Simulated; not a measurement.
`C[Se][SiH3]` + `CO[SiH](O)[SiH3]` → `CO[SiH2][Se]C` + `O[SiH2][SiH3]`  (redistribution)

Calculated with an electronic-structure code (gas phase, PBE0-D4/def2-TZVP geometries, no zero-point term in ΔE). CCSD(T)/CBS adds triple-zeta CCSD(T) − MP2 to the extrapolated MP2 energy (def2 sets, frozen cores). DFT in def2-TZVPP. B3LYP here is the variant with VWN-RPA as its local correlation; programs differ in this. For Se outer-core shells are correlated without core-valence functions, which leaves a few kJ/mol of doubt a bond. Scalar relativity is left out up to krypton. Each species was taken in one conformer, which may not be the lowest.

`C[Se][SiH3]`:

Cartesian coordinates in Å:
```
C 1.017 1.126 -0.519
Se 1.037 -0.832 -0.540
Si -0.960 -1.124 0.490
H 0.169 1.500 -1.089
H 1.944 1.448 -0.990
H 0.983 1.492 0.505
H -1.172 -2.590 0.588
H -2.061 -0.501 -0.292
H -0.956 -0.518 1.848
```

`CO[SiH](O)[SiH3]`:

Z-matrix (Å, degrees):
```
C
O 1 1.411
H 1 1.094 2 111.1
H 1 1.091 2 108.3 3 119.4
H 1 1.096 2 111.4 3 -121.2
Si 2 1.640 1 123.7 3 74.0
Si 6 2.343 2 104.5 1 172.0
O 6 1.649 2 113.1 1 -65.6
H 6 1.487 2 109.6 1 48.7
H 7 1.489 6 110.3 2 -174.4
H 7 1.490 6 109.8 2 66.7
H 7 1.487 6 111.2 2 -53.7
H 8 0.958 6 117.5 2 -68.9
```

`CO[SiH2][Se]C`:

```xyz
13

C    -0.049    1.848    0.709
O    -1.192    1.445   -0.008
Si   -1.443   -0.096   -0.506
Se    0.222   -0.975   -1.770
C     1.330   -1.667   -0.308
H    -0.163    2.901    0.971
H     0.856    1.734    0.102
H     0.071    1.271    1.634
H    -1.576   -0.993    0.677
H    -2.667   -0.050   -1.333
H     2.003   -2.399   -0.749
H     0.700   -2.153    0.435
H     1.907   -0.865    0.146
```

`O[SiH2][SiH3]`:

```xyz
9

O     1.890   -0.136    0.837
Si    0.267   -0.451    0.881
Si   -0.888    0.547   -0.902
H     2.374   -0.410    0.057
H    -0.001   -1.919    0.855
H    -0.206    0.090    2.180
H    -2.331    0.185   -0.840
H    -0.341    0.064   -2.201
H    -0.764    2.029   -0.868
```

```
             level  ΔE (kcal/mol)  difference from CCSD(T)/CBS
            PBE-D4            3.2                         -0.1
         r2SCAN-D4            3.4                          0.1
           PBE0-D4            3.4                          0.1
          B3LYP-D4            3.4                          0.1
           ωB97X-V            3.6                          0.3
           ωB97M-V            3.5                          0.2
            B2PLYP            3.7                          0.4
               PBE            3.5                          0.2
            r2SCAN            3.5                          0.2
              PBE0            3.7                          0.4
             B3LYP            3.9                          0.6
     HF/def2-TZVPP            4.3                          1.0
    MP2/def2-TZVPP            3.3                          0.0
SCS-MP2/def2-TZVPP            3.5                          0.2
   CCSD/def2-TZVPP            3.7                          0.4
CCSD(T)/def2-TZVPP            3.6                          0.3
     HF/def2-QZVPP            4.2                          0.9
    MP2/def2-QZVPP            3.1                         -0.2
SCS-MP2/def2-QZVPP            3.3                          0.0
      HF/CBS(def2)            4.2                          0.9
     MP2/CBS(def2)            3.0                         -0.3
    CCSD/CBS(def2)            3.4                          0.1
       CCSD(T)/CBS            3.3                            0
```

Largest T1 diagnostic among the species: 0.012.

In def2-TZVPP, CCSD(T) changes the Hartree–Fock value by −0.7 kcal/mol (the triples alone add −0.1 kcal/mol) and MP2 changes it by −1.0 kcal/mol.

CCSD(T)/CBS has its own doubt, a few kJ/mol and more with outer-core shells, so smaller differences from it don't rank the levels.

Wall-clock times of runs on species here (9 to 13 atoms): PBE-D4/def2-TZVPP single point (4 runs), 2.2 to 5.5 s each on 2 to 4 threads, plus one NVIDIA H100 GPU for one of the runs; B3LYP-D4/def2-TZVPP single point (4 runs), 2.3 to 10 s each on 2 to 4 threads, plus one NVIDIA H100 GPU for one of the runs; wB97X-V/def2-TZVPP single point (4 runs), 5.5 to 18 s each on 2 to 4 threads, plus one NVIDIA H100 GPU for one of the runs; B97M-V/def2-TZVPP single point (3 runs), 7.5 to 22 s each on 2 to 4 threads; PBE0-D4/def2-TZVP relaxation (4 runs), 21 to 70 s each on 2 to 4 threads, plus one NVIDIA H100 GPU for one of the runs; PBE0-D4/def2-TZVP vibrational analysis (3 runs), 80 s to 4.1 min each on 2 to 4 threads. The processor was AMD EPYC 7R13 (where recorded). Some hosts and some GPUs were shared, and the program was a development build.
